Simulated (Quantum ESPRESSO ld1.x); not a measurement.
The numbers below are computed, except where a source is named.
Am14+, 81 electrons, occupied as [Hg] 6p1.

Level of theory: scalar-relativistic Kohn-Sham, LDA (Slater exchange, VWN5 correlation), spin-polarised, spherical densities, point nucleus; open shells are filled with parallel spins first (ld1.x of Quantum ESPRESSO 7.5).

Energy parts (eV):
total: -825134.4
kinetic: 986159.9
electron-nucleus: -2083008.7
Hartree: 284659.9
exchange-correlation: -12945.6

Orbitals (lengths in bohr, moments of r in powers of bohr):
| orbital | occ. | eigenvalue (eV) | <r^4> | <1/r> |
|---|---|---|---|---|
| 1s up | 1 | -125825 | 1.642e-07 | 130.6 |
| 1s down | 1 | -125824 | 1.642e-07 | 130.6 |
| 2s up | 1 | -24026.1 | 0.00002215 | 30.77 |
| 2s down | 1 | -24026.1 | 0.00002215 | 30.77 |
| 2p up | 3 | -19760.0 | 0.00002091 | 25.16 |
| 2p down | 3 | -19759.9 | 0.00002091 | 25.16 |
| 3s up | 1 | -6319.70 | 0.0007803 | 11.30 |
| 3s down | 1 | -6319.64 | 0.0007803 | 11.30 |
| 3p up | 3 | -5145.71 | 0.0009558 | 9.735 |
| 3p down | 3 | -5145.64 | 0.0009558 | 9.735 |
| 3d up | 5 | -4181.40 | 0.0007406 | 8.999 |
| 3d down | 5 | -4181.34 | 0.0007406 | 8.999 |
| 4s up | 1 | -1826.40 | 0.01547 | 4.946 |
| 4s down | 1 | -1826.32 | 0.01547 | 4.946 |
| 4p up | 3 | -1443.21 | 0.02185 | 4.308 |
| 4p down | 3 | -1443.12 | 0.02185 | 4.308 |
| 4d up | 5 | -1076.86 | 0.02706 | 3.894 |
| 4d down | 5 | -1076.76 | 0.02705 | 3.894 |
| 4f up | 7 | -695.217 | 0.02909 | 3.559 |
| 4f down | 7 | -695.120 | 0.02908 | 3.559 |
| 5s up | 1 | -600.881 | 0.2538 | 2.283 |
| 5s down | 1 | -600.676 | 0.2535 | 2.283 |
| 5p up | 3 | -477.501 | 0.4043 | 1.975 |
| 5p down | 3 | -477.263 | 0.4032 | 1.976 |
| 5d up | 5 | -351.299 | 0.6954 | 1.692 |
| 5d down | 5 | -350.945 | 0.6907 | 1.694 |
| 6s up | 1 | -264.048 | 3.288 | 1.139 |
| 6s down | 1 | -262.793 | 3.268 | 1.142 |
| 5f up | 0 | -228.605 | 1.616 | 1.345 |
| 5f down | 0 | -227.932 | 1.592 | 1.350 |
| 6p up | 1 | -222.105 | 5.246 | 0.9999 |
| 6p down | 0 | -220.651 | 5.241 | 1.002 |
| 7s up | 0 | -149.464 | 24.94 | 0.6849 |
| 7s down | 0 | -148.563 | 25.32 | 0.6807 |

The highest occupied level is 6p up at -222.10 eV. The configuration is held as typed, so some empty levels lie below it. Summed over all electrons, <r^2> = 20.62 bohr^2, which gives a Langevin (diamagnetic) susceptibility term of -16.3 x 10^-6 cm^3/mol. The density falls to 0.001 e/bohr^3 at r = 2.38 bohr. Spin moment in Bohr magnetons: 1. For comparison, the ionisation energy in NIST's Atomic Spectra Database is 242 eV (theoretical). In exact Kohn-Sham theory the highest level is minus the ionisation energy; the functional's error, spin-orbit coupling or QED terms that a run lacks, the filling of open shells and the uncertainty of a tabulated value can all part the two.

Beside tabulated values, note that scalar-relativistic runs lack spin-orbit coupling.

Timing: the calculation behind this took 1.1 s of wall time on one thread (processor not recorded).
